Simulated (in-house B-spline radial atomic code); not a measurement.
Nb V (Nb4+): [Kr] 5s1 (an excited or competing configuration)

Computed with an all-electron radial atomic-structure program (B-spline basis): non-relativistic LC-wPBE, spin-polarised, spherical fractional occupations, point nucleus.

Screening seen three ways: the hydrogenic charge with the same mean radius, Z_r = [3n² - l(l+1)]/(2<r>), the one with the same energy, Z_e = n√(-2ε), and Slater's rules. Values are occupation-weighted means over spin.

```tsv
shell	electrons	ε (eV)	<r> (bohr)	Z_r	Z_e	Slater
1s	2	-18419	0.0372	40.32	36.79	40.70
2s	2	-2586.2	0.1629	36.84	27.57	36.85
2p	6	-2380.6	0.1398	35.78	26.46	36.85
3s	2	-479.16	0.4546	29.70	17.80	29.75
3p	6	-401.02	0.4505	27.75	16.29	29.75
3d	10	-258.37	0.4315	24.34	13.07	19.85
4s	2	-111.44	1.153	20.81	11.45	13.25
4p	6	-88.01	1.244	18.49	10.17	13.25
5s	1	-40.267	2.602	14.41	8.60	6.20
```

The least bound orbital is 5s up at -40.27 eV, and it is also the most diffuse (<r> = 2.602 bohr).

The calculation behind this took 0.85 s on one thread (processor not recorded).
